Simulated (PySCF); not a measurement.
SnH2MeEt, C3H10Sn.
Structure used (PBE0-D3(BJ)/def2-SVP), in Å, numbered top down from 1:
```
atom  x, y, z in Å
Sn1    0.5394    0.7578    0.4116
H2     0.5710    0.7668    2.1342
H3     2.1662    0.7498   -0.1555
C4    -0.4711    2.5219   -0.3009
H5     0.0093    3.4250    0.1010
H6    -1.5229    2.5089    0.0185
H7    -0.4347    2.5608   -1.3989
C8    -0.4617   -1.0372   -0.2689
C9     0.2653   -2.3228    0.1012
H10   -0.5832   -0.9491   -1.3607
H11   -1.4767   -1.0188    0.1601
H12   -0.2725   -3.2147   -0.2621
H13    1.2792   -2.3590   -0.3285
H14    0.3731   -2.4332    1.1922
```

Computed with PBE0-D3(BJ)/def2-SVP geometry optimisation, gas phase, def2 core potentials past Kr (PySCF).

(1) Which atoms are bound to Sn1, and at what distances?

(2) List the angles at Sn1.

(3) What is the shape at Sn1?

(4) What are the other bond lengths?

(5) Give some angles away from the centre.

(6) What are the rotational constants (commonest isotopes, rigid rotor)?

## Answers

(1) 4 atoms: H3 1.723 Å, H2 1.723 Å, C4 2.154 Å, C8 2.165 Å. The nearest atom not counted as bound is H11, at 2.70 Å (others tie with it).

(2) 
```csv
angle,degrees,distance of the outer atoms (Å)
C4–Sn1–C8,111.0,3.56
H3–Sn1–C4,109.7,3.18
H2–Sn1–C4,109.6,3.18
H3–Sn1–C8,109.2,3.18
H2–Sn1–C8,109.1,3.18
H2–Sn1–H3,108.2,2.79
```

(3) Tetrahedral: angles from 108.2° to 111.0°; τ4 = (360° − α − β)/141° = 0.99 with α and β the two widest (0 for a square, 1 for a tetrahedron).

(4) C4–H5, C4–H6, C4–H7 1.099 Å; C8–C9 1.523 Å; C8–H10, C8–H11 1.102 Å; C9–H12, C9–H13, C9–H14 1.102 Å.

(5) Sn1–C8–C9 113.8°.

(6) A = 9312, B = 2086, C = 1811 MHz: a near-prolate asymmetric top.

Point group: near Cs, missed by 0.20 Å at most; the miss may be what the optimiser left on a soft mode. Charge 0, singlet. No PBE0-D3(BJ)/def2-SVP frequencies stand behind this structure, so it isn't proved a minimum.

One conformer stands for the species.

Run time: the PBE0-D3(BJ)/def2-SVP geometry optimisation behind this (14 atoms in its input) needed 29 s of wall time on one thread of Arm Neoverse V2, with a peak memory of 0.47 GiB. The host was shared with other jobs.
